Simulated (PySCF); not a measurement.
## Electron correlation in U⁷⁷⁺ (uranium, charge +77)

[Ne] 3s2 3p3, high-spin 4S determinant. Calculation: PySCF 2.14, in an uncontracted even-tempered set (16 s from 27 bohr⁻², ratio 2.5; 13 p from 36 bohr⁻², ratio 2.5; 4 d from 130 bohr⁻², ratio 2.7; 4 f from 200 bohr⁻², ratio 2.7); the spin-free X2C one-electron Hamiltonian (Gaussian nucleus). Frozen: 1s2; 13 electrons correlated; the 18 highest virtual orbitals of each spin left out.

```tsv
level	correlation energy (mhartree)
CCSD	-604.86
(T)	-0.28
CCSD(T)	-605.14
```

Diagnostics: T1 = 7.3e-05, D1 = 0.0002, largest double amplitude 0.011.

Spin-orbit coupling is strong in this species (close to jj coupling), so the high-spin LS determinant is a model state, not a physical level.

Cost of the coupled-cluster step: roughly 70 core-seconds, for 13 correlated electrons.

At this charge the one-electron X2C treatment keeps the bare 1/r₁₂, with no two-electron picture change or Breit term. The effect here is smaller than on the frozen 1s shell; and a scalar Hamiltonian misses the large spin-orbit splitting of the p shells.

Spin-orbit coupling is strong in this species, so the high-spin LS determinant is a model state.
